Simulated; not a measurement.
Starting geometry of a relaxation: HfF4, start shape: square pyramidal with the centre at the apex.

```xyz
5

Hf     0.0000     0.0000     0.8272
F      2.2173     0.0000    -0.2068
F      0.0000     2.2173    -0.2068
F     -2.2173     0.0000    -0.2068
F      0.0000    -2.2173    -0.2068
```
Charge 0, spin multiplicity 1.

Calculation: PBE0/def2-TZVP with def2 ECPs, restricted.

After 8 energy evaluations the energy has fallen by 8.83 eV and the intended bonds are there, in a shape that is four-coordinate with largest angles of 166° and 166°. The end point (C4v): first-order saddle, 171i cm⁻¹. The lowest imaginary mode moves mainly F2, F3, F4, F5. The symmetry of the start probably held the run here.
Followed downhill from there, the structure relaxes by a further 2.20 eV and now the bonds are those of the previous point, in a shape that is tetrahedral (now against before: sorted bond angles differing by up to 57°). The end point (Td): minimum.

Final geometry:
Distances (Å): Hf1–F2 1.897, Hf1–F3 1.897, Hf1–F4 1.897, Hf1–F5 1.897; angles (°): F2–Hf1–F3 109.5, F2–Hf1–F4 109.5, F2–Hf1–F5 109.5, F3–Hf1–F4 109.5, F3–Hf1–F5 109.5, F4–Hf1–F5 109.5.

Spin–orbit coupling is left out, which matters for heavy atoms. Bonds are judged by distance (1.2 times the sum of covalent radii, 1.32 for bridging hydrogen, 1.5 where pieces are held stiffly; atoms across a flat four-ring of two O, N, S or halogen bridges, and doubly bridged s-block atoms, are not joined).
